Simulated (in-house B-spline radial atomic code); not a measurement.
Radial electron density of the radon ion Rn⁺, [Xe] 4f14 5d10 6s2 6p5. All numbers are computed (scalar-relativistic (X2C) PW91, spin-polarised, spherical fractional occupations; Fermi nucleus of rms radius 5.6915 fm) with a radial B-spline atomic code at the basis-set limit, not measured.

One-electron X2C: radii and densities carry no picture-change correction, so inner-shell <1/r> comes out high (for 1s by about 2 % at Z = 33, 5 % at 54, 10 % at 75, 30 % at 118) and <r> low.

Columns: r (bohr), 4πr²n(r) (electrons per bohr), bar.

```
0.000233    4.301 #
0.000291    5.761 ##
0.000363    7.656 ##
0.000454    10.15 ###
0.000567    13.36 ####
0.000709    17.52 #####
0.000885    22.77 ######
 0.00111    29.54 ########
 0.00138     37.6 ##########
 0.00173    47.74 #############
 0.00216    59.51 ################
  0.0027    72.97 ####################
 0.00337     87.4 #######################
 0.00421    101.9 ###########################
 0.00526      115 ###############################
 0.00658    124.5 #################################
 0.00822    128.4 ##################################
  0.0103    125.8 ##################################
  0.0128    118.2 ################################
   0.016    109.6 #############################
    0.02    107.1 #############################
   0.025    116.9 ###############################
  0.0313    138.4 #####################################
  0.0391    159.7 ###########################################
  0.0489    164.6 ############################################
  0.0611    148.5 ########################################
  0.0763    130.5 ###################################
  0.0953    135.2 ####################################
   0.119    154.1 #########################################
   0.149    148.1 ########################################
   0.186    111.4 ##############################
   0.232    91.01 ########################
    0.29    103.8 ############################
   0.363    103.8 ############################
   0.454    71.27 ###################
   0.567    41.69 ###########
   0.708    32.15 #########
   0.885    26.79 #######
    1.11    17.44 #####
    1.38    10.13 ###
    1.73    6.454 ##
    2.16    4.333 #
     2.7     2.38 #
    3.37   0.9376 
    4.21   0.2472 
    5.26  0.04241 
    6.57 0.003814 
    8.21 0.0001561
```

On this grid the curve has 4 maxima, near 0.00822, 0.0489, 0.119, 0.363 bohr.

The 6s down radial function P(r) = rR(r), positive near the nucleus:

```csv
r (bohr),P
0.000233,0.02608
0.000363,0.03476
0.000567,0.04582
0.000885,0.05958
0.00138,0.07602
0.00216,0.09435
0.00337,0.1112
0.00526,0.12
0.00822,0.1083
0.0128,0.06031
0.02,-0.03262
0.0313,-0.1366
0.0489,-0.1421
0.0763,0.04546
0.119,0.224
0.186,-0.02754
0.29,-0.3111
0.454,0.1832
0.708,0.4073
1.11,-0.4459
1.73,-0.8707
2.7,-0.441
4.21,-0.07623
6.57,-0.003396
```

Run time: the calculation behind this took 0.34 s of wall time on one thread (processor not recorded).
